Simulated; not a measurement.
Reactions of `C[SiH](N)[SeH]`.

Program: an electronic-structure code. Geometries: PBE0-D4/def2-TZVP. ΔE: electronic, gas phase. CCSD(T)/CBS is the MP2 limit (def2-TZVPP, def2-QZVPP) plus CCSD(T) − MP2 in def2-TZVPP, frozen cores. This one scheme is used for every species. Triplets are unrestricted, without spin–orbit coupling. For Se outer-core shells are correlated without core-valence functions, which leaves a few kJ/mol of doubt a bond. Scalar relativity is left out up to krypton. One conformer a species, not always the lowest.

(1) Order these by ΔE at CCSD(T)/CBS, lowest first. (Estimate.)
A. `C[SiH](N)[SeH]` + CH₃NH₂ → `CN[SiH](C)N` + H₂Se
B. `C[SiH](N)[SeH]` + H–F → `N[SiH](F)[SeH]` + CH₄
C. `C[SiH](N)[SeH]` + H₂ → `N[SiH2][SeH]` + CH₄
D. `C[SiH](N)[SeH]` + `OPO` → `OP(O)[SeH]` + `C[SiH2]N`
E. `C[SiH](N)[SeH]` + `[AlH2][CH2][SiH3]` → `[SiH3]C[SeH]` + `C[SiH](N)[AlH2]`
F. `C[SiH](N)[SeH]` → `N[SiH2]C[SeH]`
G. `C[SiH](N)[SeH]` + `N[SiH2]CCl` → `ClC[SiH2][SeH]` + `C[SiH](N)N`
H. `C[SiH](N)[SeH]` → `[CH2]` (triplet) + `N[SiH2][SeH]`

Largest T1 diagnostic: 0.013, for `OPO`.

Results:

(1) B (-147.6 kJ/mol), C (-20.6 kJ/mol), G (-6.2 kJ/mol), A (+7.0 kJ/mol), D (+48.0 kJ/mol), F (+116.9 kJ/mol), E (+147.9 kJ/mol), H (+482.5 kJ/mol).

Wall times of runs on species here (2 to 15 atoms): PBE0-D4/def2-TZVPP single point (20 runs), 0.05 to 3.9 s each; CCSD(T)/def2-TZVPP single point (20 runs), 0.1 s to 14 min each. They ran on 2 to 4 threads of various AMD EPYC, Arm Neoverse and Intel Xeon processors (where recorded). Some hosts were shared, and the program was a development build.
